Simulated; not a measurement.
Species: the silver ion Ag3+. Configuration: [Ar] 3d10 4s2 4p5.75 4d8 5d0.25 (fractional occupations, a model configuration). Method: scalar-relativistic Kohn-Sham, HCTH/407, spin-polarised, spherical densities, finite nucleus; open shells are filled with parallel spins first (spin-orbit coupling, left out, can overturn this in heavy ions); Fermi nuclear charge, rms radius 4.5454 fm; computed with a radial shooting solver on a logarithmic mesh with Libxc functionals.

Local quantities along the radius. ELF = 1/(1 + alpha^2) is the electron localisation function; alpha = (tau - tau_W)/tau_unif compares the Pauli kinetic energy density with that of the uniform gas (summed over spins); -r V(r) is the screened charge that the Kohn-Sham potential of spin up presents (atomic units); s = |grad rho|/(2 (3 pi^2)^(1/3) rho^(4/3)) is the reduced gradient; r v_xc is r times the local exchange-correlation potential of spin up (hartree bohr). tau is taken from the large components.

r (bohr)	ELF	alpha	-r V(r)	s	r v_xc
0.001676	0.999	0.02283	46.62	0.6064	-0.06993
0.002253	0.999	0.02377	46.48	0.5556	-0.09425
0.003029	0.999	0.02568	46.31	0.5225	-0.1254
0.004072	0.999	0.02903	46.07	0.5044	-0.1644
0.005475	0.999	0.03470	45.75	0.5000	-0.2123
0.007361	0.998	0.04453	45.33	0.5093	-0.2693
0.009977	0.996	0.06323	44.75	0.5346	-0.3361
0.01341	0.990	0.1001	44.01	0.5772	-0.4053
0.01803	0.968	0.1824	43.06	0.6388	-0.4709
0.02425	0.871	0.3853	41.85	0.7088	-0.5194
0.0326	0.574	0.8609	40.33	0.7261	-0.5362
0.04383	0.323	1.446	38.46	0.5616	-0.5647
0.05892	0.410	1.199	36.27	0.3225	-0.6832
0.07986	0.689	0.6726	33.59	0.3071	-0.8249
0.1074	0.749	0.5783	30.57	0.4427	-0.9332
0.1444	0.485	1.030	27.17	0.5434	-0.9376
0.1941	0.317	1.469	23.52	0.3205	-0.9769
0.2609	0.633	0.7622	19.78	0.2342	-1.166
0.3508	0.770	0.5468	16.18	0.4546	-1.274
0.4717	0.448	1.111	12.87	0.7525	-1.097
0.6392	0.220	1.880	9.898	0.3614	-0.9759
0.8594	0.710	0.6385	7.625	0.2956	-1.274
1.155	0.726	0.6145	5.749	0.5996	-1.283
1.553	0.447	1.111	4.572	1.063	-1.061
2.089	0.109	2.854	3.793	1.921	-0.6201
2.808	0.009	10.29	3.567	2.956	-0.4978
3.775	0.009	10.40	3.384	2.274	-0.3576
5.117	0.009	10.58	3.258	3.859	-0.2518
6.879	0.002	25.37	3.443	9.313	-0.4420
9.249	0.000	146.1	3.330	35.69	-0.3301

On this mesh the ELF has minima near r = 0.044, 0.19, 0.55 bohr, which separate the shells, and maxima near 0.092 (0.75), 0.35 (0.77), 0.99 (0.76).

Cost: the run behind this took 0.35 s on one thread (processor not recorded).
